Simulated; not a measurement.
All-electron atom: Po XLV in [Kr] 4d4.

All-electron calculation, scalar-relativistic Kohn-Sham, PBEsol, spin-polarised, spherical densities, finite nucleus; open shells are filled with parallel spins first (spin-orbit coupling, left out, can overturn this in heavy ions); Fermi nuclear charge, rms radius 5.5628 fm. Program: a radial shooting solver on a logarithmic mesh with Libxc functionals.

Energy parts (hartree):
| part | energy |
|---|---|
| total | -20898.7347 |
| kinetic | 23943.1151 |
| electron-nucleus | -49039.7533 |
| Hartree | 4510.1728 |
| exchange-correlation | -312.2692 |

Orbitals (lengths in bohr, moments of r in powers of bohr; <r^-3> diverges for s and p1/2):
| orbital | occ. | eigenvalue (hartree) | <r> | <r^4> | <r^-3> |
|---|---|---|---|---|---|
| 1s up | 1 | -3501.241 | 0.01554 | 3.139e-07 | - |
| 1s down | 1 | -3501.236 | 0.01554 | 3.139e-07 | - |
| 2s up | 1 | -695.2210 | 0.06539 | 0.00004473 | - |
| 2s down | 1 | -695.0259 | 0.06538 | 0.00004472 | - |
| 2p up | 3 | -604.6804 | 0.05966 | 0.00003767 | 32560 |
| 2p down | 3 | -604.5159 | 0.05965 | 0.00003765 | 32580 |
| 3s up | 1 | -225.0211 | 0.1672 | 0.001528 | - |
| 3s down | 1 | -224.9104 | 0.1672 | 0.001524 | - |
| 3p up | 3 | -199.1200 | 0.1690 | 0.001695 | 7824 |
| 3p down | 3 | -198.9983 | 0.1689 | 0.001689 | 7827 |
| 3d up | 5 | -174.0566 | 0.1527 | 0.001268 | 937.0 |
| 3d down | 5 | -173.8866 | 0.1527 | 0.001265 | 936.8 |
| 4s up | 1 | -101.5717 | 0.3397 | 0.02337 | - |
| 4s down | 1 | -101.0896 | 0.3398 | 0.02343 | - |
| 4p up | 3 | -92.09846 | 0.3529 | 0.02792 | 2515 |
| 4p down | 3 | -91.62427 | 0.3531 | 0.02803 | 2509 |
| 4d up | 4 | -82.21317 | 0.3513 | 0.02900 | 293.7 |
| 4d down | 0 | -81.73767 | 0.3516 | 0.02916 | 293.4 |

The highest occupied level is 4d up at -2237.1 eV. Summed over all electrons, <r^2> = 2.240 bohr^2, which gives a Langevin (diamagnetic) susceptibility term of -1.77 x 10^-6 cm^3/mol. For comparison, the ionisation energy in NIST's Atomic Spectra Database is 2281 eV (theoretical). In exact Kohn-Sham theory the highest level is minus the ionisation energy; the functional's error, spin-orbit coupling or QED terms that a run lacks, the filling of open shells and the uncertainty of a tabulated value can all part the two. The spin density at the nucleus is -72.72 e/bohr^3 (1s -8.98, 2s -62.31, 3s -15.27, 4s 13.84).

The run behind this took 0.19 s on one thread (processor not recorded).
